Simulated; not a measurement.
`CC(C)(C(=O)c1ccccc1)S(C)(=O)=O` with charge -1. The state is a doublet with charge -1. Geometry PBE0-D4/def2-SVP, that of the neutral singlet; atoms count from 1.

```xyz
29

C     0.786    2.579    0.170
C     0.138    1.235    0.484
C     0.730    0.639    1.758
C     0.193    0.330   -0.765
O     0.112    0.850   -1.858
C     0.435   -1.138   -0.661
C    -0.225   -1.975    0.249
C     0.028   -3.344    0.237
C     0.948   -3.884   -0.660
C     1.598   -3.056   -1.576
C     1.329   -1.692   -1.588
S    -1.641    1.532    0.883
C    -2.334    2.399   -0.510
O    -2.297    0.223    0.955
O    -1.678    2.428    2.039
H     0.456    2.968   -0.801
H     0.553    3.299    0.967
H     1.878    2.452    0.125
H     0.734    1.400    2.550
H     0.171   -0.231    2.123
H     1.765    0.321    1.564
H    -0.980   -1.556    0.916
H    -0.505   -3.995    0.934
H     1.152   -4.958   -0.654
H     2.309   -3.477   -2.289
H     1.809   -1.033   -2.315
H    -3.409    2.436   -0.290
H    -1.915    3.410   -0.555
H    -2.139    1.838   -1.431
```

The highest occupied level of the charge -1 doublet lies above zero (up to 1.38 eV). By energy differences its removal costs 0.27 eV (vertical, to the charge 0 singlet, at PBE0-D4/def2-SVP); self-interaction error and the lack of diffuse functions both raise the level.

Question: Estimate the Mulliken populations from the PBE0/def2-SVP orbitals of the program.

Answer: 
```tsv
atom	charge (e)	spin (α − β)
C1	0.04	0.00
C2	-0.53	0.00
C3	0.09	0.00
C4	0.12	0.35
O5	-0.36	0.26
C6	-0.06	0.01
C7	-0.05	0.14
C8	-0.03	-0.08
C9	-0.07	0.23
C10	-0.03	-0.07
C11	-0.02	0.11
S12	0.72	0.04
C13	-0.08	0.00
O14	-0.50	0.00
O15	-0.52	0.01
H16	0.04	0.00
H17	0.03	0.00
H18	0.02	0.00
H19	0.02	0.00
H20	0.04	0.00
H21	0.04	0.00
H22	0.01	-0.01
H23	-0.04	0.00
H24	-0.04	-0.01
H25	-0.04	0.00
H26	-0.03	-0.01
H27	0.06	0.00
H28	0.06	0.00
H29	0.11	0.00
```
Mulliken values and Mayer orders depend strongly on the basis.

Question: Where does the spin sit?

Answer: Summed by element: C 0.70, O 0.27, S 0.04, H -0.01, of 1 unpaired in all. Largest on single atoms: C4 0.35, O5 0.26, C9 0.23.

Question: And the Mayer bond orders between bonded heavy atoms (over 0.3)?

Answer: C1–C2 1.01 (1.53 Å); C2–C3 1.00 (1.53 Å); C2–C4 0.81 (1.54 Å); C2–S12 0.81 (1.85 Å); C4–O5 1.83 (1.21 Å); C4–C6 1.14 (1.49 Å); C6–C7 1.30 (1.40 Å); C6–C11 1.31 (1.40 Å); C7–C8 1.43 (1.39 Å); C8–C9 1.34 (1.39 Å); C9–C10 1.32 (1.39 Å); C10–C11 1.43 (1.39 Å); S12–C13 0.88 (1.78 Å); S12–O14 1.61 (1.47 Å); S12–O15 1.60 (1.46 Å).
